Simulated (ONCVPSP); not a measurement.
## neptunium (Np): what ONCVPSP 4.0.1 does with a changed input

Command:

```bash
oncvpsp.x < Np.dat > Np.out
```

Input:

```
# ATOM AND REFERENCE CONFIGURATION
# atsym  z   nc   nv     iexc    psfile
  Np 93.00   13    5        5      upf
#
#   n    l    f
    1    0    2.00
    2    0    2.00
    2    1    6.00
    3    0    2.00
    3    1    6.00
    3    2   10.00
    4    0    2.00
    4    1    6.00
    4    2   10.00
    4    3   14.00
    5    0    2.00
    5    1    6.00
    5    2   10.00
    5    3    4.00
    6    0    2.00
    6    1    6.00
    6    2    1.00
    7    0    2.00
#
# PSEUDOPOTENTIAL AND OPTIMIZATION
# lmax
    3
#
#   l,   rc,      ep,       ncon, nbas, qcut
    0    2.45    0.00    4    8    5.90
    1    2.15    0.00    4    8    5.10
    2    3.40    0.00    5    9    4.00
    3    1.70    0.00    4    9   10.10
#
# LOCAL POTENTIAL
# lloc, lpopt,  rc(5),   dvloc0
    3    5    1.70    0.00
#
# VANDERBILT-KLEINMAN-BYLANDER PROJECTORs
# l, nproj, debl
    0    2    2.90
    1    2    3.50
    2    2    3.80
    3    0    0.90
#
# MODEL CORE CHARGE
# icmod, fcfact, rcfact
    3    4.75    1.25
#
# LOG DERIVATIVE ANALYSIS
# epsh1, epsh2, depsh
   -3.00    5.00    0.02
#
# OUTPUT GRID
# rlmax, drl
    6.00    0.01
#
# TEST CONFIGURATIONS
# ncnf
    4
# nvcnf
#   n    l    f
    5
    5    3    4.00
    6    0    2.00
    6    1    6.00
    6    2    1.00
    7    0    1.00
#
    5
    5    3    4.00
    6    0    2.00
    6    1    6.00
    6    2    1.00
    7    0    0.00
#
    5
    5    3    4.00
    6    0    2.00
    6    1    6.00
    6    2    0.00
    7    0    0.00
#
    6
    5    3    4.00
    6    0    2.00
    6    1    6.00
    6    2    1.00
    7    0    0.00
    7    1    1.00
#
```

This is an input that runs to its end, with one change: iexc set to 5. The unchanged file is no sound one. Note: ghosts flagged at negative energy: s at -144.8 eV; GHOST(+) flagged for p at 47.8 eV, d at 114.6 eV. A true bound ghost makes a file unfit for plane-wave use.

Q: How does the run end?

A: The program refuses the input: "test_data: must have iexc <=4, iexc /= 0.".

```
ONCVPSP  (Optimized Norm-Conservinng Vanderbilt PSeudopotential)
scalar-relativistic version 4.0.1

test_data: must have iexc <=4, iexc /= 0.
  negative values for libxc
ERROR: test_data found   1 ERROR; stopping
```
